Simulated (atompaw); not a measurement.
ytterbium (Yb): PAW (atompaw) pseudisation with PBE, scalar-relativistic reference atom.

atompaw 4.2.0.5 was run on this input:

```
Yb 70
GGA-PBE scalarrelativistic loggrid 2001 logderivrange -6 5 276
6 6 5 4 0 0
6 0 1
6 1 0
5 2 2
4 3 13
0 0 0
c
c
c
c
v
v
c
c
c
v
v
c
c
v
c
2
2.95 2.80 2.55 1.60
n
n
y
0.65
n
custom rrkj vanderbiltortho sinc
3 1 troulliermartins
1.75
2.15
1.65
2.95
2.95
2.95
PWSCFOUT
UPFDX 0.0125d0 UPFXMIN -7.d0 UPFZMESH 70.d0
END
```

Command:

```bash
atompaw < Yb.input > Yb.log
```

The program printed (summary file):

```
Completed calculations for Yb (AE)

 Exchange-correlation type: GGA, Perdew-Burke-Ernzerhof

 Radial integration grid is logarithmic
 r0 =   9.7284957E-05 h =   6.8099470E-03   n =      2001 rmax =   8.0000000E+01

 Scalar relativistic calculation

 AEatom converged in 107 iterations
   nz     =  70.00
   delta  =       4.805315889934E-16

 All Electron Orbital energies:
  n  l      occupancy      energy
  1  0      2.0000000E+00 -4.5019215E+03
  2  0      2.0000000E+00 -7.6312171E+02
  3  0      2.0000000E+00 -1.7242096E+02
  4  0      2.0000000E+00 -3.4319986E+01
  5  0      2.0000000E+00 -4.2829362E+00
  6  0      1.0000000E+00 -3.1689357E-01
  2  1      6.0000000E+00 -6.7255031E+02
  3  1      6.0000000E+00 -1.4512438E+02
  4  1      6.0000000E+00 -2.5352645E+01
  5  1      6.0000000E+00 -2.2081736E+00
  6  1      0.0000000E+00 -9.4237663E-02
  3  2      1.0000000E+01 -1.1191236E+02
  4  2      1.0000000E+01 -1.3553611E+01
  5  2      2.0000000E+00 -1.0260658E-01
  4  3      1.3000000E+01 -6.3152528E-01

 Total energy
   Total                    :   -28119.03187928742045

 ---
 Completed calculations for Yb (SC)

 Exchange-correlation type: GGA, Perdew-Burke-Ernzerhof

 Radial integration grid is logarithmic
 r0 =   9.7284957E-05 h =   6.8099470E-03   n =      2001 rmax =   8.0000000E+01

 Scalar relativistic calculation

 SCatom converged in   7 iterations
   nz     =  70.00
   delta  =       5.176976640007E-16

 Valence Electron Orbital energies:
  n  l      occupancy      energy
   5  0      2.0000000E+00 -4.2829362E+00
   6  0      1.0000000E+00 -3.1689357E-01
   5  1      6.0000000E+00 -2.2081736E+00
   6  1      0.0000000E+00 -9.4237663E-02
   5  2      2.0000000E+00 -1.0260658E-01

 Total energy
   Total                    :   -28119.03187930561398
   Valence                  :     -650.39184360235038

 PAW parameters:
       lmax =            2
         rc =    2.9623434316832293
        irc =         1517
   rc_shape =    2.8052684544984214
    rc_vloc =    2.5501610468974203
    rc_core =    1.6048938987701042
   Vloc: Norm-conserving Troullier-Martins with l= 3;e=   1.0000E+00
   Projector type: RRKJ pseudization + Vanderbilt ortho.
   Sinc^2 compensation charge shape zeroed at   2.8053E+00

 Number of basis functions     6
 No.   n  nodes  l      Energy         Cp coeff         Occ
  1    5    4    0   -0.4282936E+01 -0.1407616E+01  0.2000000E+01
  2    6    5    0   -0.3168936E+00 -0.3972650E+01  0.1000000E+01
  3    5    3    1   -0.2208174E+01  0.4334022E+00  0.6000000E+01
  4    6    4    1   -0.9423766E-01  0.2734107E+02  0.0000000E+00
  5    5    2    2   -0.1026066E+00 -0.1174644E+02  0.2000000E+01
  6  999    3    2    0.6500000E+00  0.4092955E+00  0.0000000E+00

 Eigenvalues of overlap operator (in the basis of projectors):
    1        1.37069694E-01
    2        4.06726169E-01
    3        5.70875790E+00
    4        9.33802926E+00
    5        5.89079149E+02
    6        1.32479625E+03

 Orbital leakage outside PAW augmentation regions
   orb  is_core?  %out_of_sphere
   1 0    T           0.00
   2 0    T           0.00
   3 0    T           0.00
   4 0    T           0.00
   5 0    F           0.11
   6 0    F          70.34
   2 1    T           0.00
   3 1    T           0.00
   4 1    T           0.00
   5 1    F           1.06
   6 1    F          92.90
   3 2    T           0.00
   4 2    T           0.00
   5 2    F          44.68
   4 3    T           0.25

 Summary of PAW energies
   Total valence energy     :   -650.39184295855580
   Smooth energy            :    -57.01655962630853
   One center               :   -593.37528333224725
   Smooth kinetic           :     34.31231522902610
   Vloc energy              :    -72.49819999789217
   Smooth exch-corr         :    -21.53902890008653
   One-center xc            :   -563.29889856718887
```

The run took about 53 s on one core of a shared server CPU.
